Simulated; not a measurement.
System: CH$_{3}$BF$_{2}$, charge 0, singlet. CH3BF2 (difluoro(methyl)borane, SMILES B(F)(C)F).
B3LYP-D3(BJ)/def2-TZVP minimum from the program:
```xyz
7

B      0.0382    -0.0331     0.0601
F      1.3620    -0.1311     0.0752
F     -0.6018    -0.7094     1.0062
C     -0.7177     0.7971    -1.0188
H     -1.6747     1.1697    -0.6534
H     -0.9334     0.1496    -1.8760
H     -0.1185     1.6281    -1.3912
```

Atomisation energy term by term, kcal/mol (programs: the program). UHF or UKS for unpaired electrons; spin-orbit terms are left out. Correlated methods leave the cores frozen. Rows without X2C or -DK are non-relativistic. CBS(X,Y): correlation extrapolated as X^-3, Hartree-Fock from the larger set (Q,5: extrapolated as (X+1)exp(-9√X)). A bracket is a step between two methods taken in the basis named. 'core' is core correlation in cc-pwCVTZ, 'X2C' scalar relativity in cc-pVTZ-DK, both at CCSD(T). Where a partner has so few electrons that a lower coupled-cluster level is exact, that level stands in.

```tsv
term	basis	kcal/mol
Hartree-Fock	CBS(cc-pVQZ,cc-pV5Z)	558.12
CCSD correlation	CBS(cc-pVQZ,cc-pV5Z)	147.84
(T)	CBS(cc-pVQZ,cc-pV5Z)	9.94
CCSDT(Q) - CCSD(T)	cc-pVDZ	0.50
core correlation	cc-pwCVTZ	2.73
scalar relativity	X2C, cc-pVTZ-DK	-0.66
minus zero-point energy	B3LYP-D3(BJ)/def2-TZVP, harmonic	-28.80
sum: D0		689.7
```
